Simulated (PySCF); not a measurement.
**Computed properties of Al(H)2(F)(OMe2) (C2H8AlFO), SMILES COC.[F][AlH2] (of its parts, which are bonded in the computed structure), neutral, multiplicity 1**

Al(H)2(F)(OMe2) (C₂H₈AlFO), SMILES COC.[F][AlH2] (of its parts, which are bonded in the computed structure), neutral, multiplicity 1. Geometry: ωB97X-D3(BJ)/def2-SVP. The structure was generated by enumeration; whether it is a known compound was not checked. One conformer was computed; it need not be the lowest. All values are computed for the isolated molecule unless a solvent is named; none is compared with measurement here.

**Structure.** All 33 harmonic modes at ωB97X-D3(BJ)/def2-SVP (PySCF) are real, so it is a minimum.

**Vibrations.** The strongest infrared lines (harmonic, unscaled, degenerate partners summed) lie at 738 cm⁻¹ (382 km/mol, H 80 %, F 12 %), 1914 cm⁻¹ (313 km/mol, H 96 %), 831 cm⁻¹ (272 km/mol, H 46 %, Al 32 %, F 22 %). The softest mode is at 50 cm⁻¹ and the zero-point energy is 62.7 kcal/mol.

**Electronic structure.** M06-2X/def2-TZVP (PySCF) places the frontier levels at -8.73 and 0.93 eV, a gap of 9.66 eV, and gives a dipole moment of 5.56 D and a mean polarisability of 55.7 bohr³. PBE/def2-TZVP (PySCF) at the same geometry gives -6.23 and -0.53 eV, so its gap is 3.96 eV narrower. An orbital gap is neither the optical nor the fundamental gap.

**Excitations.** TDDFT-CAM-B3LYP/def2-SVPD (PySCF) has S1 at 6.84 eV (181 nm, f = 0.006, weak); the most intense of the 10 singlets computed lies at 8.92 eV (f = 0.26). T1 (TDA) is at 6.35 eV. TDDFT-PBE/def2-SVPD (PySCF) puts S1 at 5.69 eV. No vertical singlet excitation falls in the visible range (under 3.1 eV).

**NMR.** GIAO shifts at PBE0/pcSseg-1 (PySCF) (non-relativistic, atoms alike by connectivity averaged): ¹³C at 62.2 ppm against TMS; ¹H from 4.0 to 4.2 ppm against TMS; ¹⁹F at -201.7 ppm against CFCl3.
